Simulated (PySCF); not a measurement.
**AcB: from constants to spectrum**

UHF constants of AcB, quintet, about 0.1 electrons in the 5f shell (Mulliken) (PySCF, spin-free X2C with a Gaussian nucleus, basis sets Ac ANO-RCC-VDZP, B ANO-RCC-VDZP; masses 227.0277 and 11.0093 u):

```
ωe              : 519.2 cm⁻¹
ωexe            : 2.48 cm⁻¹
Be              : 0.26027 cm⁻¹
αe              : 0.00137 cm⁻¹
D (centrifugal) : 2.62e-07 cm⁻¹
```

Q: Give the vibrational terms G(v) and spacings up to v = 6.

A: G(v) = ωe(v+½) − ωexe(v+½)².

```csv
v,G(v) (cm⁻¹),G(v) − G(v−1),Bv (cm⁻¹)
0,259.0,,0.2596
1,773.2,514.2,0.2582
2,1282.5,509.3,0.2568
3,1786.8,504.3,0.2555
4,2286.2,499.4,0.2541
5,2780.6,494.4,0.2527
6,3270.0,489.4,0.2514
```

A state of this spin cannot dissociate to the ground-state fragments, so its own limit lies higher than the one that De refers to.

These are scalar-relativistic numbers at best; spin–orbit coupling would shift them, the dissociation energy most. Hartree–Fock leaves out correlation, which carries a large part of most bond energies and some tenths to 1 eV of ionisation energies. With d or f electrons several states lie close, and the lowest PBE0 determinant need not be the measured ground state.
